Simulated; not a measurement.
Q: Species: the mendelevium ion Md35+. Configuration: [Kr] 4d10 4f14 5s2 5p4. Calculated with a radial shooting solver on a logarithmic mesh with Libxc functionals: scalar-relativistic Kohn-Sham, PBE, spin-polarised, spherical densities, finite nucleus; open shells are filled with parallel spins first (spin-orbit coupling, left out, can overturn this in heavy ions); Fermi nuclear charge, rms radius 5.89 fm (estimated from 0.836 A^(1/3) + 0.57 fm). Some entries of the table are withheld. Estimate them.

orbital  occ.  eigenvalue (eV)  r(max) (bohr)
1s up       1        -147350.9       0.006776
1s down     1        -147350.0       0.006776
2s up       1        -29505.14        0.04154
2s down     1        -29504.67        0.04154
2p up       3        -23833.17        0.03659
2p down     3        -23832.48        0.03659
3s up       1        -8482.152         0.1184
3s down     1        -8481.597         0.1184
3p up       3        -6938.381         0.1235
3p down     3        -6937.786         0.1235
3d up       5        -5791.710         0.1015
3d down     5        -5791.133         0.1015
4s up       1        -3049.292         0.2615
4s down     1        -3048.365         0.2615
4p up       3        -2541.249         0.2836
4p down     3        -2540.253         0.2836
4d up       5        -2100.621         0.2850
4d down     5        -2099.499         0.2851
4f up       7        -1662.991            (1)
4f down     7        -1661.861            (2)
5s up       1              (3)         0.5146
5s down     1              (4)         0.5138
5p up       3        -1260.656            (5)
5p down     1        -1255.061            (6)

A: 
(1) 4f up r(max) (bohr): 0.2416
(2) 4f down r(max) (bohr): 0.2415
(3) 5s up eigenvalue (eV): -1447.937
(4) 5s down eigenvalue (eV): -1442.722
(5) 5p up r(max) (bohr): 0.5651
(6) 5p down r(max) (bohr): 0.5645

Timing: the calculation behind this took 0.23 s of wall time on one thread (processor not recorded).
